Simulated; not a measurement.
Neutral lawrencium inside a hard spherical wall (all orbitals vanish at R), configuration held at [Rn] 5f14 7s2 7p1 and not refilled when levels cross. Method: scalar-relativistic Kohn-Sham, PBE, spin-polarised, spherical densities, point nucleus; open shells are filled with parallel spins first (spin-orbit coupling, left out, can overturn this in heavy ions); computed with a radial shooting solver on a logarithmic mesh with Libxc functionals. Eigenvalues in eV for spin up, with the zero of energy where the potential of the charges vanishes at infinity; a dash marks a level that is unbound or too diffuse for the functional's potential to be trusted. A positive occupied level is held by the wall or, in an anion where self-interaction has pushed it up, behind a barrier. The pressure on the wall is -dE/dV.

[
 {"R (bohr)": "free", "E (hartree)": "-37549.2194", "kinetic (hartree)": "47051.550", "e(6p)": "-32.309", "e(5f)": "-14.279", "e(7s)": "-6.712", "e(6d, empty)": "-3.027", "e(7p)": "-2.112", "e(6f, empty)": "-", "pressure (GPa)": "0"},
 {"R (bohr)": "20", "E (hartree)": "-37549.2194", "kinetic (hartree)": "47051.550", "e(6p)": "-32.309", "e(5f)": "-14.278", "e(7s)": "-6.712", "e(6d, empty)": "-3.026", "e(7p)": "-2.111", "e(6f, empty)": "0.999", "pressure (GPa)": "< 0.0001"},
 {"R (bohr)": "15", "E (hartree)": "-37549.2193", "kinetic (hartree)": "47051.551", "e(6p)": "-32.290", "e(5f)": "-14.259", "e(7s)": "-6.697", "e(6d, empty)": "-3.010", "e(7p)": "-2.096", "e(6f, empty)": "1.655", "pressure (GPa)": "0.00118"},
 {"R (bohr)": "12", "E (hartree)": "-37549.2180", "kinetic (hartree)": "47051.559", "e(6p)": "-32.200", "e(5f)": "-14.168", "e(7s)": "-6.629", "e(6d, empty)": "-2.933", "e(7p)": "-2.018", "e(6f, empty)": "2.570", "pressure (GPa)": "0.0160"},
 {"R (bohr)": "6", "E (hartree)": "-37549.0711", "kinetic (hartree)": "47052.272", "e(6p)": "-29.546", "e(5f)": "-11.445", "e(7s)": "-4.462", "e(6d, empty)": "-0.541", "e(7p)": "1.928", "e(6f, empty)": "11.324", "pressure (GPa)": "8.89"},
 {"R (bohr)": "3.5", "E (hartree)": "-37547.0736", "kinetic (hartree)": "47060.161", "e(6p)": "-19.796", "e(5f)": "-0.644", "e(7s)": "13.485", "e(6d, empty)": "12.185", "e(7p)": "31.708", "e(6f, empty)": "40.895", "pressure (GPa)": "541"},
 {"R (bohr)": "3", "E (hartree)": "-37544.8500", "kinetic (hartree)": "47068.822", "e(6p)": "-13.046", "e(5f)": "6.880", "e(7s)": "30.604", "e(6d, empty)": "22.217", "e(7p)": "56.793", "e(6f, empty)": "60.081", "pressure (GPa)": "1740"},
 {"R (bohr)": "1.5", "E (hartree)": "-37452.7374", "kinetic (hartree)": "47386.170", "e(6p)": "173.23", "e(5f)": "143.18", "e(7s)": "476.07", "e(6d, empty)": "271.70", "e(7p)": "589.16", "e(6f, empty)": "390.31", "pressure (GPa)": "286000"}
]

Run times: 8 timed runs behind this took 0.46 to 0.56 s of wall time each (median 0.53 s), on one thread (processor not recorded).
